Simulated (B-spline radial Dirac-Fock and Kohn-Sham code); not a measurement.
# Core and valence levels of U¹⁴⁺

System: U¹⁴⁺, configuration [Xe] 4f14 5d10; nuclear rms radius 5.8571 fm (A = 238).

Calculated with an atomic code on a B-spline grid, using relaxed Dirac-Fock hole states (ΔSCF) with Breit and QED corrections and a finite nucleus. Correlation energy is missing from these numbers. Energies are counted from the vacuum level.

All terms are in eV, carry their sign (relaxation lowers the binding energy) and add up to the binding energy; ⟨r⟩ is the mean radius of the orbital in the initial state.

| subshell | −ε (Koopmans) | relaxation | Breit | QED | binding energy | ⟨r⟩ (bohr) |
| --- | --- | --- | --- | --- | --- | --- |
| K | 116672.0 | -97.69 | -479.65 | -256.13 | 115838.5 | 0.014 |
| L1 | 22166.3 | -55.91 | -59.50 | -42.36 | 22008.5 | 0.057 |
| L2 | 21356.7 | -61.71 | -98.49 | -3.30 | 21193.2 | 0.046 |
| L3 | 17525.1 | -55.66 | -52.67 | -5.51 | 17411.2 | 0.056 |
| M1 | 5851.3 | -28.90 | -11.78 | -9.98 | 5800.6 | 0.147 |
| M2 | 5483.9 | -30.48 | -19.89 | -1.08 | 5432.5 | 0.138 |
| M3 | 4591.9 | -27.18 | -9.91 | -1.49 | 4553.3 | 0.157 |
| M4 | 4012.5 | -30.85 | -8.71 | 0.68 | 3973.6 | 0.135 |
| M5 | 3832.9 | -29.76 | -5.74 | 0.24 | 3797.6 | 0.141 |
| N1 | 1705.1 | -10.42 | -2.72 | -2.66 | 1689.3 | 0.320 |
| N2 | 1538.5 | -10.57 | -4.69 | -0.24 | 1523.0 | 0.318 |
| N3 | 1302.6 | -8.93 | -2.01 | -0.35 | 1291.3 | 0.353 |
| N4 | 1036.0 | -9.18 | -1.48 | 0.19 | 1025.5 | 0.350 |
| N5 | 992.3 | -8.70 | -0.77 | 0.09 | 982.9 | 0.361 |
| N6 | 640.5 | -9.48 | -0.04 | 0.17 | 631.2 | 0.350 |
| N7 | 629.3 | -9.22 | 0.27 | 0.13 | 620.4 | 0.355 |
| O1 | 562.9 | -1.97 | -0.65 | -0.67 | 559.7 | 0.668 |
| O2 | 495.5 | -1.84 | -1.06 | -0.05 | 492.5 | 0.691 |
| O3 | 438.2 | -1.42 | -0.41 | -0.08 | 436.3 | 0.759 |
| O4 | 333.4 | -1.18 | -0.23 | 0.05 | 332.0 | 0.829 |
| O5 | 324.3 | -1.06 | -0.09 | 0.02 | 323.2 | 0.852 |

For the deepest level, K (1s), the Breit terms make up -0.414 % of the binding energy, QED -0.221 % and orbital relaxation -0.084 %.

Spin-orbit splittings: 2p 3782.0 eV, 3p 879.2 eV, 3d 176.0 eV, 4p 231.7 eV, 4d 42.64 eV, 4f 10.72 eV, 5p 56.19 eV, 5d 8.83 eV.

Going to the tabulated ground configuration of the next ion removes an electron from O5 (5d5/2), computed at 323.2 eV. NIST lists 323 ± 3 eV as the ionisation energy of this species (theoretical), -0.20 eV from the computed value, within the stated uncertainty.
